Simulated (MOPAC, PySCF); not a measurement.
[Zn(CH3)(N(CH3)2)], neutral singlet in the gas phase. 

Cartesian coordinates (Å):
```xyz
14

Zn     0.0829     0.1165     0.0059
C     -1.3494     0.7727     1.1219
H     -1.9855     1.4873     0.5599
H     -0.9545     1.3025     2.0128
H     -1.9999    -0.0534     1.4745
N      1.4383    -0.5052    -1.0532
C      2.4959    -1.3524    -0.5642
C      1.5600    -0.1883    -2.4533
H      2.5416    -2.3407    -1.0951
H      3.5134    -0.8930    -0.6846
H      2.3715    -1.5756     0.5171
H      2.5163     0.3471    -2.6974
H      1.5443    -1.1002    -3.1080
H      0.7302     0.4661    -2.7963
```
Charge 0, multiplicity 1.

All levels are single points at this geometry (PBE-D3(BJ)/def2-SVP); Pople sets use spherical d functions. Orbital energies aren't observables, and empty levels follow the basis.

```json
[
 {"level": "B3LYP-D3(BJ)/def2-TZVP in PySCF", "HOMO (eV)": "-5.37", "LUMO (eV)": "-0.29", "gap (eV)": "5.08", "dipole (D)": "0.51", "vertical IE, Delta-SCF (eV)": "–"},
 {"level": "PBE-D3(BJ)/def2-TZVP in PySCF", "HOMO (eV)": "-4.35", "LUMO (eV)": "-0.77", "gap (eV)": "3.58", "dipole (D)": "0.49", "vertical IE, Delta-SCF (eV)": "–"},
 {"level": "TPSSh-D3(BJ)/def2-TZVP in PySCF", "HOMO (eV)": "-4.88", "LUMO (eV)": "-0.29", "gap (eV)": "4.60", "dipole (D)": "0.48", "vertical IE, Delta-SCF (eV)": "–"},
 {"level": "B3LYP/6-311+G** (LANL2DZ on Zn) in PySCF", "HOMO (eV)": "-5.24", "LUMO (eV)": "-0.61", "gap (eV)": "4.63", "dipole (D)": "0.67", "vertical IE, Delta-SCF (eV)": "–"},
 {"level": "B3LYP/6-31G* (LANL2DZ on Zn) in PySCF", "HOMO (eV)": "-4.98", "LUMO (eV)": "0.00", "gap (eV)": "4.98", "dipole (D)": "0.61", "vertical IE, Delta-SCF (eV)": "7.22"},
 {"level": "B3LYP/LANL2DZ in PySCF", "HOMO (eV)": "-4.90", "LUMO (eV)": "-0.04", "gap (eV)": "4.87", "dipole (D)": "0.38", "vertical IE, Delta-SCF (eV)": "–"},
 {"level": "BP86/6-31G* (LANL2DZ on Zn) in PySCF", "HOMO (eV)": "-4.03", "LUMO (eV)": "-0.57", "gap (eV)": "3.46", "dipole (D)": "0.63", "vertical IE, Delta-SCF (eV)": "–"},
 {"level": "M06-2X/6-31G* (LANL2DZ on Zn) in PySCF", "HOMO (eV)": "-6.52", "LUMO (eV)": "0.44", "gap (eV)": "6.95", "dipole (D)": "0.57", "vertical IE, Delta-SCF (eV)": "–"},
 {"level": "PBE/6-31G* (LANL2DZ on Zn) in PySCF", "HOMO (eV)": "-3.91", "LUMO (eV)": "-0.51", "gap (eV)": "3.40", "dipole (D)": "0.64", "vertical IE, Delta-SCF (eV)": "7.13"},
 {"level": "SVWN5/6-31G* (LANL2DZ on Zn) in PySCF", "HOMO (eV)": "-4.03", "LUMO (eV)": "-0.70", "gap (eV)": "3.32", "dipole (D)": "0.61", "vertical IE, Delta-SCF (eV)": "7.32"},
 {"level": "HF/3-21G in PySCF", "HOMO (eV)": "-8.26", "LUMO (eV)": "2.39", "gap (eV)": "10.65", "dipole (D)": "0.16", "vertical IE, Delta-SCF (eV)": "–"},
 {"level": "PM6 in MOPAC", "HOMO (eV)": "-7.49", "LUMO (eV)": "-0.07", "gap (eV)": "7.42", "dipole (D)": "0.16", "vertical IE, Delta-SCF (eV)": "–"},
 {"level": "PM7 in MOPAC", "HOMO (eV)": "-6.98", "LUMO (eV)": "3.23", "gap (eV)": "10.21", "dipole (D)": "0.96", "vertical IE, Delta-SCF (eV)": "–"}
]
```
